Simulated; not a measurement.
Reaction (redistribution): `OC[SiH](O)[SiH3]` + `FC[O][ZnH]` → `[SiH3]C[O][ZnH]` + `OC[SiH](O)F`

Program: an electronic-structure code. Geometries: PBE0-D4/def2-TZVP. ΔE: electronic, gas phase. CCSD(T)/CBS adds triple-zeta CCSD(T) − MP2 to the extrapolated MP2 energy (def2 sets, frozen cores). Scalar relativity is left out up to krypton. Each species was taken in one conformer, which may not be the lowest.

| level | ΔE (kJ/mol) |
| --- | --- |
| HF/def2-QZVPP | -168.8 |
| CCSD/CBS(def2) | -174.8 |

Question: What does CCSD(T)/CBS give? (Estimate.)

Answer: the program gave: -173.6 kJ/mol. The listed levels differ from it by 4.8, -1.2 kJ/mol.

Largest T1 diagnostic among the species: 0.017.

From PBE to PBE0 (25 % exact exchange), in def2-TZVPP and without D4, ΔE moves by −5.3 kJ/mol.

CCSD(T)/CBS has its own doubt, a few kJ/mol, so smaller differences from it don't rank the levels.

Wall-clock times of runs on species here: CCSD(T)/def2-TZVPP single point (2 runs), 2.6 to 5.1 min each. They ran on 4 threads of Arm Neoverse V1. Shared hosts; development build.
